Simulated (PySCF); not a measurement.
An unknown is described by computed data only.

Formula: C8H8F2.

* NMR, other nuclei: isotropic shieldings of nuclei other than C and H, by class: 290 (2 F) ppm [GIAO PBE0/pcSseg-1]
* Rotational structure: rotational constants A, B, C: 2.740, 0.950, 0.822 GHz [GFN2-xTB]
* 13C NMR: chemical shifts (computed TMS as zero) by class: 146.5 (1 C), 134.7 (1 C), 133.9 (2 C), 130.4 (2 C), 129.1 (1 C), 32.4 (1 C) ppm [GIAO PBE0/pcSseg-1]
* 1H NMR: chemical shifts (computed TMS as zero) by class: 7.84 (2 H), 7.74 (2 H), 7.70 (1 H), 1.74 (3 H) ppm [GIAO PBE0/pcSseg-1]
* Dipole: 2.48 D [PBE0/pcSseg-1]

The electronic properties come from PySCF, for the isolated species, density fitting. Levels stand in brackets. One conformer (not necessarily the lowest) at the GFN2-xTB geometry, without solvent, vibrations or thermal averaging. Each NMR value is the plain mean over a class of atoms that symmetry, rotation or inversion makes alike.

Question: Give a SMILES that accounts for the data.

Answer: Numbering: `[CH3:1][C:2]([F:3])([F:4])[c:5]1[cH:6][cH:7][cH:8][cH:9][cH:10]1`. Its formula, C8H8F2, gives 4 degrees of unsaturation: 1 ring and 3 π bonds in the structure found (Kekulé form). 8 carbons fall into 6 classes; from least to most shielded: substituted aromatic carbon [C5] (146.5 ppm), aromatic CH carbon [C8] (134.7 ppm), aromatic CH carbon [C7/C9] (133.9 ppm, 2 C), aromatic CH carbon [C6/C10] (130.4 ppm, 2 C), CF2 carbon [C2] (129.1 ppm), methyl carbon [C1] (32.4 ppm). Hydrogen classes from least to most shielded: 2 H on the ortho carbons, C6/C10 (7.84 ppm), 2 H on the meta carbons, C7/C9 (7.74 ppm), 1 H on the para carbon, C8 (7.70 ppm), 3 H on a methyl carbon, C1 (1.74 ppm, a mean of values up to 0.6 ppm apart in this geometry). The other shieldings belong to: 290 ppm, fluorine of a CF2 group [F3/F4]. The optimised geometry has point group Cs and is an asymmetric top. Structure: `c1cc(ccc1)C(C)(F)F` (PhCF2CH3). Computed isomers that give other values at the same levels: `FC(F)Cc1ccccc1` (13C chemical shifts (computed TMS as zero) by class: 139.3 (1 C), 135.8 (2 C), 134.5 (2 C), 133.1 (1 C), 124.6 (1 C), 47.0 (1 C) ppm); `FCC1=CC(F)=CCC=C1` (13C chemical shifts (computed TMS as zero) by class: 169.8 (1 C), 149.8 (1 C), 129.3 (1 C), 126.4 (1 C), 122.6 (1 C), 102.8 (1 C), 87.3 (1 C), 26.9 (1 C) ppm); `C[C@@]12C=C(F)[C@@H](C=C1F)C2` (13C chemical shifts (computed TMS as zero) by class: 198.9 (1 C), 198.1 (1 C), 119.2 (1 C), 117.0 (1 C), 82.6 (1 C), 56.5 (1 C), 49.6 (1 C), 16.2 (1 C) ppm). The assignments are read from this structure; whether some other isomer fits the data as well wasn't checked.

Conformer computed: `[CH3:1][C:2]([F:3])([F:4])[c:5]1[cH:6][cH:7][cH:8][cH:9][cH:10]1`: C1–C2–C5–C6 89°.

Cost: 4 timed runs behind this (PBE0/pcSseg-1 NMR shielding; inputs of 18 atoms) needed 35 to 62 s of wall time each, on one thread of Intel Xeon Platinum 8488C (where recorded). Some hosts were shared with other jobs, which can slow a run.
